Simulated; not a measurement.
Q: Valence configurations of Np II (all share [Rn]). Method: scalar-relativistic Kohn-Sham, LDA (Slater exchange, Perdew-Wang correlation), spin-unpolarised, spherical densities, finite nucleus; Fermi nuclear charge, rms radius 5.7436 fm; computed with a radial shooting solver on a logarithmic mesh with Libxc functionals. Order these by energy: 5f3.5 6d0.5 7s1 7p1; 5f2 7s1 7p3; 5f4 6d2; 5f4 6d1 7p1; 5f4 6d1 7s1; 5f4 7s2; 5f4 7s1 7p1; 5f3 6d2 7s1; 5f5 7s1; 5f1.5 6d0.5 7s1 7p3.

A: From the lowest, in eV above it: 5f5 7s1 0.000; 5f4 7s2 0.056; 5f4 6d1 7s1 1.514; 5f4 6d2 3.202; 5f4 7s1 7p1 4.511; 5f3 6d2 7s1 5.233; 5f4 6d1 7p1 5.741; 5f3.5 6d0.5 7s1 7p1 6.466; 5f2 7s1 7p3 28.540; 5f1.5 6d0.5 7s1 7p3 33.998. NIST lists [Rn] 5f4 6d1 7s1 as the ground configuration; this level of theory puts 5f5 7s1 lower, by 1.514 eV. The energies are those of spherical spin-averaged densities, not of single terms.

Time and hardware: 10 timed runs behind this needed 0.16 to 0.18 s of wall time each (median 0.17 s), on one thread (processor not recorded).
